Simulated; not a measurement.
`BN(C=C)CC`. The species carries charge 0 and has multiplicity 1.

Cartesian coordinates in Å:
```
B 1.702 -0.933 0.809
N 0.516 -0.244 0.534
C -0.683 -0.611 1.148
C -1.875 -0.039 1.001
C 0.481 0.866 -0.411
C -0.043 0.464 -1.778
H 1.671 -1.853 1.571
H 2.711 -0.579 0.274
H -0.565 -1.459 1.814
H -2.717 -0.425 1.560
H -2.060 0.803 0.348
H 1.500 1.245 -0.501
H -0.124 1.672 0.016
H -0.090 1.335 -2.436
H -1.042 0.031 -1.714
H 0.618 -0.274 -2.236
```

What are the harmonic wavenumbers in cm⁻¹ at PBE0-D4/def2-TZVP (finite differences of forces, unscaled)? (Best estimate.)

The calculation gave: 117, 183, 205, 234, 331, 426, 465, 519, 574, 739, 789, 810, 874, 906, 990, 992, 1020, 1054, 1115, 1140, 1215, 1281, 1326, 1351, 1380, 1405, 1422, 1477, 1484, 1494, 1506, 1710, 2582, 2670, 3058, 3062, 3120, 3132, 3148, 3185, 3201, 3273.

Is this a minimum?

Yes, all 42 modes are real.

Give the ideal-gas thermochemistry at 298.15 K and 1 bar (rigid rotor, harmonic oscillator; point group C1, symmetry number 1).

Zero-point energy 364.7 kJ/mol; H(298) − E = 385.9 kJ/mol; entropy 338.6 J/(mol·K), of which translation 164.0, rotation 111.8, vibration 62.9; G(298) − E = 284.9 kJ/mol.

And at 400, 500, 600, 800 and 1000 K?


```
T (K)  H − E (kJ/mol)  S (J/mol/K)  G − E (kJ/mol)
  400           399.7        378.3           248.4
  500           416.5        415.8           208.6
  600           436.2        451.5           165.3
  800           482.0        517.1            68.3
 1000           534.6        575.7           -41.1
```

Wall times of runs on this molecule (16 atoms): PBE0-D4/def2-TZVP relaxation, 59 s; PBE0-D4/def2-TZVP vibrational analysis, 5.8 min. They ran on 4 threads of Arm Neoverse V1. The hosts were shared, and the program was a development build.
